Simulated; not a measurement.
Reaction (formal hydrolysis of a C–N bond): `N/C=C/[SiH3]` + H₂O → `O/C=C/[SiH3]` + NH₃

Calculated with an electronic-structure code (gas phase, PBE0-D4/def2-TZVP geometries, no zero-point term in ΔE). CBS: MP2 limit from def2 TZ/QZ plus the TZ coupled-cluster correction, frozen cores. This one scheme is used for every species. Double bonds are as drawn, so ΔE can hold a change between cis and trans. Functionals use def2-TZVPP. B3LYP here is the variant with VWN-RPA as its local correlation; programs differ in this. HSE06 is defined as in plane-wave codes. Each species was taken in one conformer, which may not be the lowest.

| level | ΔE (kJ/mol) | difference from CCSD(T)/CBS |
| --- | --- | --- |
| revPBE-D4 | 17.4 | 0.3 |
| B3LYP-D4 | 16.2 | -0.9 |
| HSE06-D4 | 17.9 | 0.8 |
| r2SCANh | 15.3 | -1.8 |
| BHLYP | 14.7 | -2.4 |
| CAM-B3LYP | 13.8 | -3.3 |
| CCSD(T)/def2-SVP | 9.7 | -7.4 |
| CCSD/def2-TZVPP | 13.5 | -3.6 |
| MP2/CBS(def2) | 22.1 | 5.0 |
| CCSD/CBS(def2) | 17.3 | 0.2 |
| CCSD(T)/CBS | 17.1 | 0 |

Largest T1 diagnostic among the species: 0.013.

Leaving LDA and LC-ωPBE aside and taking each functional with its dispersion term where it has one, the values, not all of them listed here, spread over 6.4 kJ/mol, from B97M-V to PBE0-D4. LDA lies +4.8 kJ/mol from PBE without D4. From BLYP to BHLYP (50 % exact exchange), in def2-TZVPP and without D4, ΔE moves by +3.2 kJ/mol. At CCSD(T), def2-SVP lies −7.4 kJ/mol from the extrapolated value and def2-TZVPP −3.8 kJ/mol.

CCSD(T)/CBS has its own doubt, a few kJ/mol and more with outer-core shells, so smaller differences from it don't rank the levels.

Wall-clock times of runs on species here (3 to 11 atoms): revPBE-D4/def2-TZVPP single point (4 runs), 0.2 to 2.2 s each; PBE-D4/def2-TZVPP single point (4 runs), 0.25 to 2.8 s each; B97M-V/def2-TZVPP single point (4 runs), 0.55 to 10 s each; PBE0-D4/def2-TZVP vibrational analysis (4 runs), 0.8 s to 2.4 min each. They ran on 2 threads of various AMD EPYC and Arm Neoverse processors (where recorded). Some hosts were shared, so the times are rough. The program was a development build.
